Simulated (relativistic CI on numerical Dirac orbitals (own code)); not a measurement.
Radial Dirac CI calculation of Ba IX.

Command:

```sh
python run_levels.py task.json out
```

Input:

```
atom Ba  Z=56  charge=8  electrons=48
nucleus A=138  rms_radius_fm=4.8378
hamiltonian dirac-coulomb  breit=on  qed=on  c_scale=1
orbitals kli  potential=per-configuration
slater_scale 1
correlation none
mixing on
grid step=0.0125 r_max=22.4
scf mixing=0.4 start=green max_iterations=30 tolerance=2e-08 node_fill=0.05
configurations
  [Kr] 4d10 5s2
  [Kr] 4d10 5s 5p
end
```

Output:

```
SCF 1: [Kr] 4d10 5s2
 iter      energy (Ha)   residual   last orbital (Ha)
    1     -8060.622725   3.87e+00     -7.55684
    2     -8110.255109   1.62e+00     -5.85012
    3     -8120.395032   1.73e-01     -4.81681
    4     -8120.522603   1.09e-01     -4.82980
    5     -8120.554087   2.42e-02     -4.74273
    6     -8120.554791   2.10e-03     -4.72248
    7     -8120.554872   1.05e-03     -4.72209
    8     -8120.554964   2.78e-05     -4.72258
    9     -8120.554963   7.68e-06     -4.72256
   10     -8120.554963   4.49e-08     -4.72255
   11     -8120.554963   2.77e-09     -4.72255
SCF 2: [Kr] 4d10 5s 5p
 iter      energy (Ha)   residual   last orbital (Ha)
    1     -8060.047992   3.86e+00     -6.52709
    2     -8109.656155   1.62e+00     -5.01378
    3     -8119.783158   1.69e-01     -4.14073
    4     -8119.906691   1.06e-01     -4.14886
    5     -8119.936014   2.25e-02     -4.07823
    6     -8119.936629   1.56e-03     -4.06290
    7     -8119.936680   8.83e-04     -4.06234
    8     -8119.936757   2.53e-05     -4.06257
    9     -8119.936756   1.36e-05     -4.06256
   10     -8119.936755   2.50e-07     -4.06255
   11     -8119.936755   4.02e-08     -4.06255
   12     -8119.936755   4.66e-10     -4.06255
orbital energies (Ha): 3d3/2 -32.5450  3d5/2 -31.9666  4s -12.8878  4p1/2 -10.9665  4p3/2 -10.4017  4d3/2 -7.2530  4d5/2 -7.1553  5s -4.7226
configuration averages (Ha): Dirac-Coulomb, Breit, QED
  5s2                          -8120.554963    6.537337    4.363494
  5s 5p                        -8119.936755    6.537679    4.361262
levels: no., configuration, term, J, E (cm-1), weight
   1 5s2                    1S   0                0.0  1.00
   2 5s 5p                  3P*  0           103818.2  1.00
   3 5s 5p                  3P*  1           110395.1  0.97
   4 5s 5p                  3P*  2           129340.3  1.00
   5 5s 5p                  1P*  1           180493.5  0.97
lowest total energy -8109.654132 Ha
end: converged
```

Against the reference input this run has: iteration limit 30. The reference run ends at -8109.654132 Ha with Breit and QED terms. The change (iteration limit 30) leaves the energy and the levels as they were.
